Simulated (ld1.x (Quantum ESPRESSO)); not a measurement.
**Logarithmic derivatives: B (Z = 5), TM**

B (Z = 5), norm-conserving Troullier–Martins (Kleinman–Bylander form), made with ld1.x (Quantum ESPRESSO) 7.5 (Wu–Cohen, scalar-relativistic). Core [He], reference 2s2 2p0 (charge +1). Waves: 2s (bound): rc 1.40 bohr; 2p (bound, empty): rc 3.40 bohr; 3d channel at -0.08 Ry: rc 3.70 bohr. Local part: the d channel. Core correction: none.

The phase is arctan(r·u′/u) with u = r·R(r), unwrapped; energies in Ry, scanned from -3 to 5 Ry. A pole is an energy at which the radial function vanishes at the test radius. The pseudo phase is shifted by a multiple of π to meet the all-electron one at the reference energy, and phase errors are pseudo minus all-electron; the curves can meet again beyond the range given. Levels narrower than the energy grid can be missing from the lists of poles.

**Question.** For each channel, where are the poles, and over which energies does the pseudopotential scatter like the atom?

**Answer.**

| channel | radius (bohr) | reference energy (Ry) | poles, all-electron | poles, pseudo | unbroken range about the reference energy with phases within 0.05 rad | phase error 1 Ry above the reference energy (rad) |
| --- | --- | --- | --- | --- | --- | --- |
| s | 3.99 | -1.43 | -1.38, 1.04, 4.68 | -1.38, 0.95, 4.45 | below -0.2 | -0.011 |
| p | 3.99 | -0.97 | -0.91, 1.14, 4.38 | -0.91, 1.30 | below -0.1 | +0.146 |
| d | 3.99 | -0.08 | 0.64, 3.27 | 0.65, 3.50 | below 1.4 | +0.009 |

Phases in the s channel:

| E (Ry) | all-electron | pseudo |
| --- | --- | --- |
| -3.00 | 1.404 | 1.404 |
| -2.76 | 1.394 | 1.394 |
| -2.52 | 1.381 | 1.381 |
| -2.28 | 1.365 | 1.365 |
| -2.04 | 1.342 | 1.342 |
| -1.80 | 1.301 | 1.301 |
| -1.56 | 1.138 | 1.138 |
| -1.32 | -1.692 | -1.692 |
| -1.08 | -1.819 | -1.819 |
| -0.84 | -1.902 | -1.903 |
| -0.60 | -2.027 | -2.031 |
| -0.36 | -2.303 | -2.321 |
| -0.12 | -3.140 | -3.221 |
| 0.12 | -4.116 | -4.169 |
| 0.36 | -4.449 | -4.477 |
| 0.60 | -4.587 | -4.608 |
| 0.84 | -4.665 | -4.684 |
| 1.08 | -4.720 | -4.740 |
| 1.32 | -4.766 | -4.791 |
| 1.56 | -4.812 | -4.846 |
| 1.80 | -4.867 | -4.919 |
| 2.04 | -4.946 | -5.048 |
| 2.28 | -5.095 | -5.381 |
| 2.52 | -5.523 | -6.554 |
| 2.76 | -6.800 | -7.371 |
| 3.00 | -7.428 | -7.595 |
| 3.24 | -7.615 | -7.691 |
| 3.48 | -7.701 | -7.747 |
| 3.72 | -7.752 | -7.784 |
| 3.96 | -7.787 | -7.811 |
| 4.20 | -7.813 | -7.834 |
| 4.44 | -7.835 | -7.853 |
| 4.68 | -7.854 | -7.872 |
| 4.92 | -7.872 | -7.890 |

The run behind this took 0.6 s on one thread (processor not recorded).
